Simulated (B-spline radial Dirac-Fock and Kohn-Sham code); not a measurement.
# Pa⁵⁺ 4s: cross section and angular parameters

System: protactinium as Pa⁵⁺, [Xe] 4f14 5d10 6s2 6p6; threshold 1422.6 eV (orbital energy of the model). Method: Dirac-Hartree-Slater photoionisation with a Latter tail; cross sections with all multipoles, angular parameters from the dipole term and its interference with E2. Computed with an atomic code on a B-spline grid.

For linearly polarised light dσ/dΩ = σ/(4π) [1 + β P₂(cos θ) + (δ + γ cos²θ) sin θ cos φ], with θ from the polarisation vector and φ the angle between the beam and the projection of the electron momentum on the plane normal to the polarisation.

| hν (eV) | σ (kb) | β | γ |
| --- | --- | --- | --- |
| 1710 | 22.7 | 1.564 | 0.962 |
| 1750 | 22.2 | 1.574 | 0.957 |
| 2670 | 13.2 | 1.707 | 0.815 |
| 2810 | 12.3 | 1.717 | 0.788 |
| 2984.4 | 11.3 | 1.730 | 0.755 |
| 3300 | 9.83 | 1.748 | 0.696 |
| 3680 | 8.39 | 1.765 | 0.627 |
| 4080 | ? | ? | ? |
| 5414.7 | 4.54 | 1.808 | 0.344 |
| 7310 | 2.75 | 1.832 | 0.117 |
| 7650 | 2.54 | 1.835 | 0.085 |
| 8047.8 | 2.33 | 1.838 | 0.050 |
| 9251.7 | 1.82 | 1.847 | -0.039 |
| 10400 | 1.47 | 1.852 | -0.102 |
| 10700 | 1.39 | 1.854 | -0.115 |
| 12000 | 1.13 | 1.858 | -0.160 |

Problem. Give the values at 4080 eV.

Solution. σ = 7.18 kb, β = 1.779, γ = 0.557. For an s subshell δ is negligible.
